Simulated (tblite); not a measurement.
C₈H₁₄FP.
Atom-mapped SMILES: `[CH3:1][CH2:2][C:3]([CH3:4])([CH3:5])[P:6]=[C:7]=[C:8]([CH3:9])[F:10]` (hydrogens: H11, H12, H13 on C1; H14, H15 on C2; H16, H17, H18 on C4; H19, H20, H21 on C5; H22, H23, H24 on C9)

Computed geometry: GFN2-xTB, gas phase.

Problem. What internal coordinates does the optimisation give?

Solution. 
```
                   bond  length (Å)
                  C1–C2       1.524
                  C2–C3       1.533
           C3–C4, C3–C5       1.529
                  C3–P6       1.914
                  P6=C7       1.633
                  C7=C8       1.302
                  C8–C9       1.493
                 C8–F10       1.370
 C1–H11, C1–H12, C1–H13       1.088
         C2–H14, C2–H15       1.094
C4–H16 and 5 like bonds       1.089
 C9–H22, C9–H23, C9–H24       1.089
```

Bonds in one row agree within 0.01 Å and their mean is given. A selection of angles:
```
    angle  degrees
 C1–C2–C3    114.3
 C2–C3–C4    111.8
 C2–C3–C5    109.6
 C2–C3–P6    110.2
 C4–C3–C5    109.5
 C4–C3–P6    107.0
 C5–C3–P6    108.7
 C3–P6–C7    100.4
 P6–C7–C8    172.8
 C7–C8–C9    127.3
C7–C8–F10    120.3
C9–C8–F10    112.3
```

Torsions: C1–C2–C3–C4 59° (synclinal); C2–C3–P6–C7 -60° (synclinal). The mirror-image conformer, all signs reversed, is as good.

The 6 C–C bonds span 1.302 Å (C7=C8, drawn double) to 1.533 Å (C2–C3, drawn single), a spread of 0.231 Å. The C–P distances run from 1.633 Å (P6=C7, drawn double) to 1.914 Å (C3–P6, drawn single), a spread of 0.281 Å. Of the pairs four or more bonds apart, P6···H12 is among the closest relative to their van der Waals radii: 2.77 Å, 92 % of the sum of Bondi's values.

Point group: C1 (no symmetry element, even within 0.4 Å). Its GFN2-xTB frequencies are all real (lowest 24 cm⁻¹). The numbers are those of one conformer.

The run took 2.1 s of wall time on an Arm Neoverse V1 with one thread, on a shared host. These figures are those of the optimisation.
